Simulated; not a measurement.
A structure relaxed at PBE-D4/def2-SVP, charge 0, singlet:

```xyz
51

C     2.6810   -7.6780    3.3821
Si    0.8222   -7.8150    3.6950
C     0.1025   -9.3137    2.7948
C     0.4646   -7.9285    5.5481
C     0.0175   -6.2877    3.0321
C    -0.5146   -5.2623    2.5875
C    -1.1364   -4.1045    2.0876
C    -2.4687   -3.7039    2.0201
C    -2.4859   -2.4252    1.4044
C    -1.1586   -2.1121    1.1279
C    -0.5334   -0.9754    0.5203
C     0.7933   -0.6653    0.2459
C     0.7862    0.6144   -0.3713
C    -0.5445    1.0102   -0.4373
C    -1.1827    2.1876   -0.9460
C    -2.5141    2.5863   -1.0139
C    -2.5114    3.8644   -1.6311
C    -1.1829    4.1793   -1.9074
C    -0.5740    5.2975   -2.5039
C    -0.0527    6.2888   -3.0309
Si    0.7371    7.7649   -3.8164
C     2.5876    7.4174   -3.9810
C     0.4378    9.2700   -2.7119
C    -0.0461    8.0321   -5.5162
O    -0.3734    3.1437   -1.4832
O    -1.3493    0.0436    0.1051
O    -0.3383   -3.1207    1.5373
H     3.2059   -8.5774    3.7662
H     2.8965   -7.5893    2.2982
H     3.1050   -6.7881    3.8895
H     0.2925   -9.2513    1.7043
H    -0.9937   -9.3806    2.9479
H     0.5604  -10.2515    3.1729
H     0.9323   -8.8380    5.9795
H     0.8663   -7.0456    6.0850
H    -0.6263   -7.9789    5.7399
H    -3.3226   -4.2857    2.3819
H    -3.3528   -1.7952    1.1822
H     1.6551   -1.3012    0.4718
H     1.6413    1.1948   -0.7318
H    -3.3744    2.0119   -0.6563
H    -3.3723    4.5014   -1.8582
H     3.1039    8.2810   -4.4494
H     2.7698    6.5233   -4.6107
H     3.0479    7.2370   -2.9887
H     0.8979   10.1768   -3.1568
H    -0.6471    9.4613   -2.5862
H     0.8772    9.1179   -1.7054
H     0.4024    8.9157   -6.0164
H    -1.1379    8.2045   -5.4283
H     0.1097    7.1494   -6.1687
```

Give its formula, name or SMILES.

`C[Si](C)(C)C#Cc1ccc(-c2ccc(-c3ccc(C#C[Si](C)(C)C)o3)o2)o1`.

Summarise the bond lengths by kind (pairs closer than 1.2 times the sum of covalent radii, bridged metal pairs left out).

15 × C–C 1.24 to 1.43 Å; 8 × C–Si 1.85 to 1.89 Å; 6 × C–O 1.36 to 1.38 Å; 24 × C–H 1.09 to 1.11 Å.

Single mean-field runs in def2-SVP are fitted with def2-universal-jkfit.

The PBE-D4/def2-SVP relaxation behind this (51 atoms in its input) needed 17 s of wall time on one NVIDIA H100 GPU, with 2 threads of AMD EPYC 7R13. Launch command: `dft run in.yaml --threads 2 --pin off --events-out ev --progress --plain --max-ram 20480MiB --backend cuda --devices 0, --max-vram 18GiB`. The host and GPU were shared with other jobs. The program was a development build.
